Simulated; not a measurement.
Reactions of `C#[C][GeH2][CH3]`.

Isolated molecules relaxed with PBE0-D4/def2-TZVP; ΔE leaves out vibrations. CBS: MP2 limit from def2 TZ/QZ plus the TZ coupled-cluster correction, frozen cores. This one scheme is used for every species. DFT in def2-TZVPP. Elements past krypton have def2 core potentials. For Ga, Ge, Sn, Te outer-core shells are correlated without core-valence functions, which leaves a few kJ/mol of doubt a bond. Scalar relativity is left out up to krypton. Each species was taken in one conformer, which may not be the lowest.

```json
{"reaction": "`C#[C][GeH2][CH3]` + `CC(=N)N` → `C/N=C(\\C)N` + `C#[C][GeH3]`", "CCSD(T)/CBS(def2) (kJ/mol)": "64"}
{"reaction": "`C#[C][GeH2][CH3]` + `[CH3][Sn]([F])([F])[Cl]` → `C#[C][GeH2][F]` + `[CH3][Sn]([CH3])([F])[Cl]`", "CCSD(T)/CBS(def2) (kJ/mol)": "-4"}
{"reaction": "`C#[C][GeH2][CH3]` + `C[O][GeH]([OH])[F]` → `C#[C][GeH]([CH3])[F]` + `C[O][GeH2][OH]`", "CCSD(T)/CBS(def2) (kJ/mol)": "?"}
{"reaction": "`C#[C][GeH2][CH3]` + `CC(N)=O` → `C#CNC(C)=O` + `[CH3][GeH3]`", "CCSD(T)/CBS(def2) (kJ/mol)": "91"}
{"reaction": "`C#[C][GeH2][CH3]` + `[NH2][GaH][SiH3]` → `C#[C][GeH2][GaH][NH2]` + `C[SiH3]`", "CCSD(T)/CBS(def2) (kJ/mol)": "-27"}
{"reaction": "`C#[C][GeH2][CH3]` + `[Cl][AlH][Cl]` → `C#[C][GeH2][Cl]` + `[CH3][AlH][Cl]`", "CCSD(T)/CBS(def2) (kJ/mol)": "?"}
{"reaction": "`C#[C][GeH2][CH3]` + H₂Te → `[CH3][GeH2][TeH]` + `C#C`", "CCSD(T)/CBS(def2) (kJ/mol)": "-50"}
```

Task: Fill in the missing values. (An estimate is asked.)

Result: the program gave: `C#[C][GeH2][CH3]` + `C[O][GeH]([OH])[F]` → `C#[C][GeH]([CH3])[F]` + `C[O][GeH2][OH]`: +22.3 kJ/mol; `C#[C][GeH2][CH3]` + `[Cl][AlH][Cl]` → `C#[C][GeH2][Cl]` + `[CH3][AlH][Cl]`: +84.2 kJ/mol.

Largest T1 diagnostic: 0.015, for `C#CNC(C)=O`.

Wall times of runs on species here (3 to 13 atoms): PBE0-D4/def2-TZVPP single point (22 runs), 0.25 to 5.5 s each on 2 to 4 threads, plus one NVIDIA H100 GPU for one of the runs; PBE0-D4/def2-TZVP vibrational analysis (16 runs), 1.5 s to 2.5 min each on 2 to 4 threads. They ran on various AMD EPYC and Arm Neoverse processors (where recorded). Some hosts and some GPUs were shared with other jobs. The program was a development build.
